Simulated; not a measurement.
Program: an electronic-structure code. Geometries: PBE0-D4/def2-TZVP. ΔE: electronic, gas phase. CBS: MP2 limit from def2 TZ/QZ plus the TZ coupled-cluster correction, frozen cores. This one scheme is used for every species. Functionals use def2-TZVPP. HSE06 is defined as in plane-wave codes. One conformer a species, not always the lowest.

Reaction (ligand exchange at a B–C bond): `OBC=S` + CH₃OH → `COBO` + `C=S`

CCSD(T)/CBS gives -29.8 kcal/mol.

Question: Another level gave -30.4 kcal/mol. Which?
A. HSE06-D4/def2-TZVPP
B. BHLYP-D4/def2-TZVPP
C. HF/def2-TZVPP
D. ωB97X-V/def2-TZVPP

Answer: D. ωB97X-V -30.4, HSE06-D4 -29.4, BHLYP-D4 -31.4, HF/def2-TZVPP -32.6 kcal/mol.

Largest T1 diagnostic among the species: 0.016.

In def2-TZVPP, CCSD(T) changes the Hartree–Fock value by +2.2 kcal/mol (the triples alone add +0.3 kcal/mol) and MP2 changes it by +2.3 kcal/mol. Leaving LDA and LC-ωPBE aside and taking each functional with its dispersion term where it has one, the values, not all of them listed here, spread over 3.3 kcal/mol, from CAM-B3LYP-D4 to revPBE-D4. LDA lies −1.8 kcal/mol from PBE without D4. From BLYP to BHLYP (50 % exact exchange), in def2-TZVPP and without D4, ΔE moves by −1.4 kcal/mol.

CCSD(T)/CBS has its own doubt, a few kJ/mol and more with outer-core shells, so smaller differences from it don't rank the levels.

Wall-clock times of runs on species here (4 to 9 atoms): revPBE-D4/def2-TZVPP single point (4 runs), 0.55 to 2.2 s each; PBE-D4/def2-TZVPP single point (4 runs), 0.7 to 2.6 s each; HSE06-D4/def2-TZVPP single point, 2.2 s; PBE0-D4/def2-TZVP vibrational analysis (4 runs), 12 to 80 s each. They ran on 2 threads of Arm Neoverse V1 (where recorded). Some hosts were shared, and the program was a development build.
